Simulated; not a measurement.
Cost and result for the atomization energy of C2H9AlOSi (14 atoms, 14 bonds).

```xyz
14

C    -0.190    1.752   -0.633
C     0.333    0.352   -0.731
Al   -0.606   -1.203   -1.449
O    -0.332   -0.528    0.345
Si    0.410   -0.805    1.810
H     0.261    2.342   -1.436
H     0.057    2.242    0.315
H    -1.273    1.787   -0.769
H     1.412    0.290   -0.565
H    -2.118   -1.029   -1.895
H     0.207   -2.551   -1.653
H     1.748   -1.403    1.582
H    -0.467   -1.733    2.559
H     0.558    0.489    2.520
```

Total charge 0; spin multiplicity 1. The bonds changed during the relaxation, so this is another structure than the one it started from. The geometry is a stationary point of PBE0-D4/def2-TZVP. It is one conformer, not always the lowest. Program: an electronic-structure code. All runs use 4 threads of an Arm Neoverse V1 on a shared host. Times are those of one run each, without the atoms' runs, and a repeat can differ threefold. Electronic energies, without spin–orbit coupling; frozen cores. CCSD(T)/CBS adds CCSD(T) − MP2 in def2-TZVPP to the MP2 limit, and its time is that of the two runs behind it. T1 = 0.012. B3LYP takes the VWN-RPA correlation (the form of Gaussian; ORCA's B3LYP/G).

CCSD(T)/CBS is a level of theory with its own doubt, some kJ/mol a heavy atom from the limit and from the frozen cores, so smaller differences don't rank the functionals.

| level | functions | wall time | atomization (kcal/mol) | difference from CCSD(T)/CBS | per bond |
| --- | --- | --- | --- | --- | --- |
| BLYP-D4/def2-TZVPP | 303 | 3.2 s | 1134.5 | -11.1 | -0.8 |
| revPBE-D4/def2-TZVPP | 303 | 3.4 s | 1124.1 | -21.5 | -1.5 |
| PBE-D4/def2-TZVPP (with forces) | 303 | 3.9 s | 1145.9 | 0.3 | 0.0 |
| BHLYP-D4/def2-TZVPP | 303 | 4.5 s | 1120.0 | -25.6 | -1.8 |
| r2SCAN-D4/def2-TZVPP (with forces) | 303 | 7 s | 1144.7 | -0.9 | -0.1 |
| B3LYP-D4/def2-TZVPP (with forces) | 303 | 7 s | 1142.1 | -3.5 | -0.2 |
| r2SCANh-D4/def2-TZVPP | 303 | 7 s | 1139.4 | -6.2 | -0.4 |
| B2PLYP/def2-TZVPP | 303 | 8 s | 1129.3 | -16.3 | -1.2 |
| CCSD(T)/def2-SVP | 123 | 8 s | 1084.8 | -60.8 | -4.3 |
| B97M-V/def2-TZVPP | 303 | 13 s | 1150.8 | 5.2 | 0.4 |
| MP2/def2-QZVPP | 581 | 37 s | 1142.0 | -3.6 | -0.3 |
| CCSD(T)/def2-TZVPP | 303 | 15 min | 1117.8 | -27.8 | -2.0 |
| CCSD(T)/CBS(def2) | – | 16 min | 1145.6 | 0.0 | 0.0 |

From r2SCAN to r2SCAN0 (25 % exact exchange), in def2-TZVPP and without D4, the atomization energy moves by −13.2 kcal/mol: exact exchange takes away binding that semilocal exchange gives to molecules. The D4 term adds +11.8 kcal/mol with B3LYP and +6.3 kcal/mol with PBE0; it sums over pairs of atoms, weighted by their polarisabilities, and B3LYP, whose exchange is more repulsive, gets the larger term. At CCSD(T), def2-SVP lies −60.8 kcal/mol from the extrapolated value and def2-TZVPP −27.8 kcal/mol: correlation converges slowly with the basis, and small sets miss more of it in the bonded molecule than in its fragments.
